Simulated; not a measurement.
Computed with an electronic-structure code on PBE0-D4/def2-TZVP structures; ΔE is electronic, products minus reactants. CBS: MP2 limit from def2 TZ/QZ plus the TZ coupled-cluster correction, frozen cores. DFT in def2-TZVPP. B3LYP here is the variant with VWN-RPA as its local correlation; programs differ in this. Each species was taken in one conformer, which may not be the lowest.

`BC#CBO` + `C1[SiH2][SiH2]1` → `OB[SiH]1C[SiH2]1` + `BC#C`  (formal exchange of groups at a B–C bond)

`BC#CBO`:

```xyz
9

B    -0.590    0.228   -2.459
C    -0.222    0.142   -1.017
C     0.074    0.059    0.165
B     0.479    0.042    1.625
O     0.190   -1.040    2.382
H     0.174   -0.161   -3.290
H    -1.646    0.686   -2.775
H     1.051    0.993    2.081
H     0.489   -0.950    3.290
```

`C1[SiH2][SiH2]1`:

Z-matrix (Å, degrees):
```
C
Si 1 1.897
Si 1 1.897 2 72.6
H 1 1.088 2 117.1 3 112.0
H 1 1.088 2 117.1 3 -112.1
H 2 1.482 1 116.2 3 -111.6
H 2 1.482 1 116.2 3 111.6
H 3 1.482 1 116.2 2 111.6
H 3 1.482 1 116.2 2 -111.6
```

`OB[SiH]1C[SiH2]1`:

```xyz
12

O     1.988   -0.983    0.862
B     1.930   -0.085   -0.150
Si    0.182    0.822   -0.481
C    -1.212    0.567    0.800
Si   -1.638   -0.516   -0.678
H     2.836   -1.428    0.935
H     2.897    0.101   -0.843
H     0.157    2.121   -1.200
H    -0.910    0.070    1.719
H    -1.862    1.417    0.992
H    -2.823   -0.104   -1.468
H    -1.545   -1.982   -0.488
```

`BC#C`:

Cartesian coordinates in Å:
```
B -0.519 -0.900 -0.453
C 0.169 0.292 0.147
C 0.723 1.252 0.630
H -1.091 -0.794 -1.495
H -0.493 -1.949 0.115
H 1.211 2.099 1.056
```

| level | ΔE (kcal/mol) |
| --- | --- |
| PBE-D4 | 14.7 |
| B3LYP-D4 | 16.4 |
| PBE | 15.3 |
| r2SCAN | 16.5 |
| CCSD(T)/def2-TZVPP | 14.7 |
| HF/def2-QZVPP | 19.4 |
| SCS-MP2/def2-QZVPP | 15.5 |
| CCSD/CBS(def2) | 15.2 |

Problem. What does CCSD(T)/CBS give? (Estimate.)

Solution. The calculation gave: +14.7 kcal/mol. The listed levels differ from it by 0.0, 1.7, 0.6, 1.8, 0.0, 4.7, 0.8, 0.5 kcal/mol.

Largest T1 diagnostic among the species: 0.016.

In def2-TZVPP, CCSD(T) changes the Hartree–Fock value by −4.6 kcal/mol (the triples alone add −0.5 kcal/mol) and MP2 changes it by −4.3 kcal/mol. The D4 term adds −1.0 kcal/mol with B3LYP and −0.6 kcal/mol with PBE0; it sums over pairs of atoms, weighted by their polarisabilities, and B3LYP, whose exchange is more repulsive, gets the larger term.

CCSD(T)/CBS has its own doubt, a few kJ/mol and more with outer-core shells, so smaller differences from it don't rank the levels.

Wall-clock times of runs on species here (6 to 12 atoms): PBE0-D4/def2-TZVPP single point (4 runs), 1.4 to 3 s each on 2 to 4 threads; PBE-D4/def2-TZVPP single point (4 runs), 1.7 to 12 s each on 2 to 4 threads; B3LYP-D4/def2-TZVPP single point (4 runs), 2.6 to 7 s each on 2 to 4 threads; PBE0-D4/def2-TZVP relaxation (4 runs), 18 to 43 s each on 2 to 4 threads; CCSD(T)/def2-TZVPP single point (4 runs), 7.5 to 90 s each on 2 to 4 threads; PBE0-D4/def2-TZVP vibrational analysis (2 runs), 73 s to 2.3 min each on 2 threads. They ran on various AMD EPYC, Arm Neoverse and Intel Xeon processors (where recorded). Some hosts were shared, and the program was a development build.
